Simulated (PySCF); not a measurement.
Ga(H)(F)(OMe) (CH₄FGaO), SMILES [GaH]([O]C)[F]. Atoms are numbered in the order given.

```xyz
8

Ga    -0.3186    -0.4416     0.0000
H     -1.8635    -0.5741     0.0000
F      0.7162    -1.8552     0.0000
O      0.6203     1.0655     0.0000
C      0.0834     2.3670     0.0000
H      0.4287     2.9207    -0.8916
H      0.4287     2.9207     0.8916
H     -1.0245     2.3918     0.0000
```

The structure is a stationary point at B3LYP-D3(BJ)/def2-SVP. The structure was generated by enumeration; whether it is a known compound was not checked. The values are those of a single conformer.

Level of theory: PySCF with PBE/def2-TZVP.

ESP charges are fitted to the potential on shells at 1.4 to 2.0 van der Waals radii. Atomic charges (e):

| atom | IAO | Mulliken | ESP fit | meta-Löwdin | Löwdin |
|---|---|---|---|---|---|
| Ga1 | 0.99 | 0.53 | 0.87 | 0.85 | 0.22 |
| H2 | -0.13 | -0.04 | -0.16 | -0.06 | -0.08 |
| F3 | -0.50 | -0.34 | -0.41 | -0.47 | -0.10 |
| O4 | -0.56 | -0.30 | -0.40 | -0.52 | 0.03 |
| C5 | -0.20 | -0.21 | -0.14 | -0.12 | -0.39 |
| H6 | 0.14 | 0.12 | 0.10 | 0.11 | 0.11 |
| H7 | 0.14 | 0.12 | 0.10 | 0.11 | 0.11 |
| H8 | 0.12 | 0.10 | 0.04 | 0.09 | 0.10 |
